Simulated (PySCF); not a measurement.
## Electronic absorption of C8H8O

Species: C8H8O.
Cartesian coordinates in Å at the GFN2-xTB level; atoms count from 1:
```xyz
17
C8H8O angstrom
C      2.4513    0.1966    0.3113
C      0.9706    0.1194    0.1225
C      0.2559    1.2710    0.0336
C     -1.1309    1.4957   -0.1429
C     -2.1310    0.5852   -0.2699
C     -2.0216   -0.8267   -0.2565
C     -0.9198   -1.5986   -0.1190
C      0.4875   -1.2724    0.0582
O      1.2954   -2.1918    0.1566
H      2.9468   -0.3292   -0.5045
H      2.8062    1.2223    0.3569
H      2.7270   -0.3303    1.2245
H      0.8373    2.1845    0.1088
H     -1.4183    2.5397   -0.1790
H     -3.1345    0.9709   -0.3971
H     -2.9632   -1.3510   -0.3751
H     -1.0657   -2.6732   -0.1383
```

Level of theory: TDDFT B3LYP/def2-SVPD, vertical, gas phase, core orbitals frozen in the response in PySCF.

| state | E (eV) | λ (nm) | ν̃ (cm⁻¹) | f | main configurations (H = HOMO, L = LUMO) |
| --- | --- | --- | --- | --- | --- |
| S1 | 3.48 | 356.6 | 28050 | 0.0000 | H-1→L (100%) |
| S2 | 3.73 | 332.0 | 30120 | 0.0000 | H-1→L+1 (99%) |
| S3 | 3.83 | 324.1 | 30850 | 0.093 | H→L (97%) |
| S4 | 4.49 | 275.9 | 36240 | 0.070 | H→L+1 (73%), H-2→L (25%) |
| S5 | 5.97 | 207.6 | 48160 | 0.396 | H-2→L (47%), H-2→L+1 (28%), H→L+1 (16%) |
| S6 | 6.02 | 205.9 | 48570 | 0.0003 | H→L+2 (99%) |
| S7 | 6.13 | 202.3 | 49440 | 0.372 | H-2→L+1 (55%), H-2→L (24%), H-4→L (10%) |
| S8 | 6.14 | 202.1 | 49490 | 0.0046 | H-3→L (99%) |

Triplets, Tamm–Dancoff:

```tsv
state	E (eV)	λ (nm)	main configurations (H = HOMO, L = LUMO)
T1	2.45	506.5	H→L (97%)
T2	3.18	390.1	H→L+1 (94%)
T3	3.32	373.7	H-1→L+1 (91%)
```

The lowest singlet comes at 357 nm (335 kJ/mol) in the ultraviolet; it is dark (f under 0.0005); its leading configuration is HOMO-1→LUMO (100%). The strongest level in the table is S5 at 5.97 eV (208 nm, f = 0.396). S7/S8 lie within about 0.01 eV of each other. Löwdin shares by element: HOMO carbon 40% or more, oxygen 21% (atoms not listed hold the other 40%); LUMO carbon 66% or more (atoms not listed hold the other 34%). Weighted by f, the mean energy of these states is 5.71 eV. The listed states span 2.66 eV, and the widest gap between neighbours is 1.48 eV (S4 to S5). The oscillator strengths of these states sum to 0.937; summed over the whole spectrum of an exact calculation they would give the number of electrons, 64 (Thomas–Reiche–Kuhn). No computed singlet lies in the visible range (380 to 750 nm); the lowest, at 357 nm, stands 0.21 eV above its violet end (3.26 eV); a Tamm–Dancoff triplet lies at 506 nm, without intensity as long as spin–orbit coupling is left out. Only the lowest 8 singlets were computed, as vertical energies without vibronic structure.

The TDDFT B3LYP/def2-SVPD run behind this (17 atoms in its input) took 40 s on one thread (processor not recorded).
